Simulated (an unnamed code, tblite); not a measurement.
Forces on trans-[Co(H2O)2(CN)4]- (C4H4CoN4O2⁻) at its PBE-D4/def2-SVP geometry. Total charge -1; singlet.

The xTB rows come from tblite. The restricted singlet is unstable towards broken spin symmetry in Hartree–Fock (as tested in another run); at LDA (SPW92)/def2-TZVPD, r2SCAN-D4/def2-TZVPD this wasn't settled.

GFN2-xTB (tblite), largest force 2.98 eV/Å:

```xyz
15
positions Å, forces eV/Å
Co    0.000    0.000    0.000   -0.002    0.002   -0.004
O     1.112   -1.575   -0.547   -0.398   -1.049   -0.536
H     0.777   -1.619   -1.476    0.428   -0.019    0.347
H     0.566   -2.253   -0.079    0.499    0.195   -0.127
O    -1.109    1.577    0.549    0.401    1.046    0.539
H    -0.561    2.254    0.082   -0.503   -0.195    0.126
H    -0.774    1.618    1.478   -0.431    0.021   -0.350
C     0.824    0.186    1.711    0.841    0.566    2.479
N     1.177    0.467    2.803   -0.918   -0.662   -2.755
C    -0.824   -0.188   -1.712   -0.844   -0.573   -2.473
N    -1.178   -0.472   -2.802    0.924    0.671    2.753
C    -1.197   -1.296    0.728   -1.373   -2.112    0.918
N    -1.780   -2.248    1.113    1.508    2.371   -1.002
C     1.195    1.297   -0.730    1.356    2.112   -0.920
N     1.773    2.253   -1.117   -1.488   -2.374    1.004
```

LDA (SPW92)/def2-TZVPD (unnamed code), largest force 1.60 eV/Å:

```
Co 0.000 0.001 -0.002
O -0.392 0.445 0.144
H -0.001 0.103 -0.158
H -0.051 -0.048 0.174
O 0.392 -0.447 -0.141
H 0.050 0.048 -0.176
H -0.003 -0.103 0.155
C 0.125 0.359 0.841
N -0.481 -0.374 -1.478
C -0.127 -0.362 -0.836
N 0.485 0.380 1.477
C -0.296 -0.843 0.227
N 0.798 1.287 -0.525
C 0.286 0.843 -0.226
N -0.785 -1.287 0.527
```

r2SCAN-D4/def2-TZVPD (unnamed code), largest force 1.84 eV/Å:

```
Co -0.001 0.001 -0.003
O -0.622 -0.271 -0.216
H 0.269 -0.010 0.426
H 0.365 0.277 -0.209
O 0.624 0.267 0.219
H -0.369 -0.278 0.208
H -0.273 0.012 -0.429
C 0.572 0.404 1.675
N -0.543 -0.441 -1.699
C -0.573 -0.408 -1.669
N 0.548 0.447 1.697
C -0.927 -1.439 0.604
N 0.906 1.486 -0.598
C 0.917 1.440 -0.604
N -0.892 -1.488 0.599
```

Time and hardware: inputs of 15 atoms; wall time on AMD EPYC 7R43. For example: r2SCAN-D4/def2-TZVPD single point in the unnamed code, 42 s on 4 threads. The times give a sense of scale. The hosts were shared, so the times are rough. The unnamed code was a development build.
